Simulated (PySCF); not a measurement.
Someone meant to run B3LYP/def2-SVPD, IEF-PCM(water) in PySCF on IZn (SMILES [Zn][I]), doublet, at a GFN2-xTB geometry (such geometries of metal compounds can be far from the true shape) (the spin is typed, not shown lowest) (core potentials on I).

Here is a job for PySCF.
```python
from pyscf import gto, scf, dft, solvent

mol = gto.Mole()
mol.atom = '''
    Zn   -0.000000   -0.000000   -1.677399
    I     0.000000    0.000000    0.949471
'''
mol.basis = 'def2-svpd'
mol.ecp = {'I': 'def2-svpd'}
mol.charge = 0
mol.spin = 1
mol.verbose = 4
mol.build()

mf = dft.UKS(mol)
mf.xc = 'b3lyp'
mf = mf.PCM()
mf.with_solvent.method = 'IEF-PCM'
mf.with_solvent.eps = 1.78
mf.kernel()
```

What the program printed (banner, timings and long lists left out):

```
PySCF version 2.14.0

[INPUT] verbose = 4
[INPUT] num. atoms = 2
[INPUT] num. electrons = 55
[INPUT] charge = 0
[INPUT] spin (= nelec alpha-beta = 2S) = 1
[INPUT] symmetry False subgroup None
[INPUT] Mole.unit = angstrom
[INPUT] Symbol           X                Y                Z      unit          X                Y                Z       unit  Magmom
[INPUT]  1 Zn     0.000000000000   0.000000000000  -1.677399000000 AA    0.000000000000   0.000000000000  -3.169824711619 Bohr   0.0
[INPUT]  2 I      0.000000000000   0.000000000000   0.949471000000 AA    0.000000000000   0.000000000000   1.794240153217 Bohr   0.0

nuclear repulsion = 151.085858146768
number of shells = 25
number of NR pGTOs = 146
number of NR cGTOs = 69
basis = def2-svpd
ecp = {'I': 'def2-svpd'}

******** <class 'pyscf.solvent._attach_solvent.PCMUKS'> ********
method = PCMUKS
initial guess = minao
damping factor = 0
level_shift factor = 0
DIIS = <class 'pyscf.scf.diis.CDIIS'>
diis_start_cycle = 1
diis_space = 8
diis_damp = 0
SCF conv_tol = 1e-09
SCF conv_tol_grad = None
SCF max_cycles = 50
direct_scf = True
direct_scf_tol = 1e-13
number electrons alpha = 28  beta = 27
XC library pyscf.dft.libxc version 7.1.2
    S. Lehtola, C. Steigemann, M. J. T. Oliveira, and M. A. L. Marques,  SoftwareX 7, 1–5 (2018)
XC functionals = b3lyp
    P. J. Stephens, F. J. Devlin, C. F. Chabalowski, and M. J. Frisch,  J. Phys. Chem. 98, 11623 (1994)
radial grids:
    Treutler-Ahlrichs [JCP 102, 346 (1995); DOI:10.1063/1.469408] (M4) radial grids

becke partition: Becke, JCP 88, 2547 (1988); DOI:10.1063/1.454033
pruning grids: <function nwchem_prune>
grids dens level: 3
symmetrized grids: False
atomic radii adjust function: <function treutler_atomic_radii_adjust>
small_rho_cutoff = 0
******** <class 'pyscf.solvent.pcm.PCM'> (In testing) ********

WARN: PCM is an experimental feature. It is still in testing.
Features and APIs may be changed in the future.

lebedev_order = 29 (302 grids per sphere)
eps = 1.78
frozen = False
Set gradient conv threshold to 3.16228e-05
tot grids = 42600
PCM E_diel = -0.147328724933554
Solvent Energy = -0.147328724933554
init E= -2045.49719007939

PCM E_diel = -0.0687928817703807
Solvent Energy = -0.0687928817703807
cycle= 1 E= -2075.1506264144  delta_E= -29.7  |g|=  2.2  |ddm|= 6.59
PCM E_diel = -0.683396521314109
Solvent Energy = -0.683396521314109
cycle= 2 E= -2071.78911044788  delta_E= 3.36  |g|= 2.38  |ddm|= 7.01
PCM E_diel = -0.0803480123922748
Solvent Energy = -0.0803480123922748
cycle= 3 E= -2076.54303830147  delta_E= -4.75  |g|= 0.801  |ddm|= 5.11
PCM E_diel = -0.0104332988265793
Solvent Energy = -0.0104332988265793
cycle= 4 E= -2076.96913999886  delta_E= -0.426  |g|= 0.39  |ddm|= 1.66
PCM E_diel = -0.00343828119116652
Solvent Energy = -0.00343828119116652
cycle= 5 E= -2076.98909052632  delta_E= -0.02  |g|= 0.199  |ddm|= 0.585
PCM E_diel = -0.0084181110861691
Solvent Energy = -0.0084181110861691
cycle= 6 E= -2077.01614770941  delta_E= -0.0271  |g|= 0.0233  |ddm|= 0.308
PCM E_diel = -0.00815044912273801
Solvent Energy = -0.00815044912273801
cycle= 7 E= -2077.01649493914  delta_E= -0.000347  |g|= 0.0121  |ddm|= 0.0444
PCM E_diel = -0.00865303018933172
Solvent Energy = -0.00865303018933172
cycle= 8 E= -2077.0166248281  delta_E= -0.00013  |g|= 0.00216  |ddm|= 0.0261
PCM E_diel = -0.00854801895469296
Solvent Energy = -0.00854801895469296
cycle= 9 E= -2077.01662999889  delta_E= -5.17e-06  |g|= 0.00034  |ddm|= 0.00764
PCM E_diel = -0.00855605382321612
Solvent Energy = -0.00855605382321612
cycle= 10 E= -2077.01663013182  delta_E= -1.33e-07  |g|= 7.57e-05  |ddm|= 0.0012
PCM E_diel = -0.00855913996745258
Solvent Energy = -0.00855913996745258
cycle= 11 E= -2077.01663013721  delta_E= -5.39e-09  |g|= 1.19e-05  |ddm|= 0.000229
PCM E_diel = -0.00855915647636748
Solvent Energy = -0.00855915647636748
cycle= 12 E= -2077.01663013753  delta_E= -3.18e-10  |g|= 3.29e-06  |ddm|= 6.62e-05
PCM E_diel = -0.00855909819728541
Solvent Energy = -0.00855909819728541
Extra cycle  E= -2077.01663013754  delta_E= -9.55e-12  |g|= 2.99e-06  |ddm|= 1.47e-05
converged SCF energy = -2077.01663013754  <S^2> = 0.75238593  2S+1 = 2.0023845
```

Question: Diagnose this run.

Answer: The optical dielectric constant of water was typed for the static one. The run ends without an error, but with the wrong result: -2077.01663 Eh against -2077.03367 Eh for the correct input (10.69 kcal/mol). Mend: 78.3553.
```diff
 mf.with_solvent.method = 'IEF-PCM'
-mf.with_solvent.eps = 1.78
+mf.with_solvent.eps = 78.3553
 mf.kernel()
```
